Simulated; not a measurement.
The structure below was handed to an optimiser as a first guess. [H3O4Si]− (intended: bonds 3 H–O, 4 O–Si), flat 2D drawing taken as the geometry.

```xyz
8

O     -0.7357     1.9909     0.0000
Si    -0.2402     0.4187     0.0000
O      0.2554    -1.1534     0.0000
O     -1.8123    -0.0768     0.0000
O      1.3320     0.9143     0.0000
H      1.1853    -1.3597     0.0000
H     -2.0182    -1.0053     0.0000
H      2.0337     0.2712     0.0000
```
Charge -1, spin multiplicity 1.

**Question.** What does the optimisation end at, by PBE0/def2-TZVPD, restricted?

**Answer.** After 7 energy evaluations the energy has fallen by 0.66 eV and the intended bonds are there. The end point (Cs): first-order saddle, 253i cm⁻¹. The lowest imaginary mode moves mainly H8, H6. The symmetry of the start probably held the run here.
Pushed off the saddle, the structure relaxes by a further 2.85 eV and now the bonds are those of the previous point (now against before: O–Si 1.56/1.68 against 1.56/1.73/1.76/1.78 Å; sorted bond angles differing by up to 64°). The end point (C3): minimum.

Final geometry:
Bond lengths (Å): O1–Si2 1.558, Si2–O3 1.685, Si2–O4 1.685, Si2–O5 1.684, O3–H6 0.959, O4–H7 0.959, O5–H8 0.959; angles (°): O1–Si2–O3 115.2, O1–Si2–O4 115.2, O1–Si2–O5 115.2, O3–Si2–O4 103.2, O3–Si2–O5 103.2, O4–Si2–O5 103.2, Si2–O3–H6 106.9, Si2–O4–H7 106.9, Si2–O5–H8 106.9.

Bonds are judged by distance (1.2 times the sum of covalent radii, 1.32 for bridging hydrogen, 1.5 where pieces are held stiffly; atoms across a flat four-ring of two O, N, S or halogen bridges, and doubly bridged s-block atoms, are not joined).
